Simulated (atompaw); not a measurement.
# Pseudopotential generation for Si (Z = 14): PAW (atompaw), LDA (PW92), scalar-relativistic.

Input for atompaw 4.2.0.5:

```
Si 14
LDA-PW scalarrelativistic loggrid 1500 logderivrange -5 5 251
3 3 0 0 0 0
3 0 1
3 1 0
0 0 0
c
c
v
c
v
1
1.30 1.10 1.00 1.20
y
-1.05
n
y
-1.8
n
bloechl gaussian
2 1 ultrasoft
PWSCFOUT
UPFDX 0.0125d0 UPFXMIN -7.d0 UPFZMESH 14.d0
END
```

Command:

```bash
atompaw < Si.input > Si.log
```

Resulting log (summary file):

```
[... start of the log left out ...]
   3  1      0.0000000E+00 -2.2805372E+00

 Total energy
   Total                    :     -573.37517349969812
   Valence                  :      -40.04835945159835

 PAW parameters:
       lmax =            1
         rc =    1.3063543646158686
        irc =          980
   rc_shape =    1.1062824458654226
    rc_vloc =    1.0060256560840155
    rc_core =    1.2069329439903318
   Vloc: Non norm-conserving form with l= 2;e=   1.0000E+00
   Projector type: Bloechl + Gram-Schmidt ortho.
   Gaussian compensation charge shape with gausstol =   1.0000E-04

 Number of basis functions     4
 No.   n  nodes  l      Energy         Cp coeff         Occ
  1    3    2    0   -0.2917116E+01 -0.6100130E+02  0.1000000E+01
  2  999    3    0   -0.1050000E+01 -0.4064886E+01  0.0000000E+00
  3    3    1    1   -0.2280537E+01 -0.5148824E+02  0.0000000E+00
  4  999    2    1   -0.1800000E+01  0.2392301E+02  0.0000000E+00

 Eigenvalues of overlap operator (in the basis of projectors):
    1       -3.07919287E-01
    2       -8.11765193E-02
    3        2.79855186E+01
    4        4.19821723E+01

The overlap operator has at least one negative eigenvalue!
It might be not positive definite...
Program is stopping.
This probably means that your projectors are too similar
or that your PAW basis is incomplete.
Advice: try to change your input parameters (f.i. : reference energies).
```

The run stopped because the overlap operator built from these waves and projectors is not positive definite.

The run took about 0.39 s on one core of a shared server CPU.
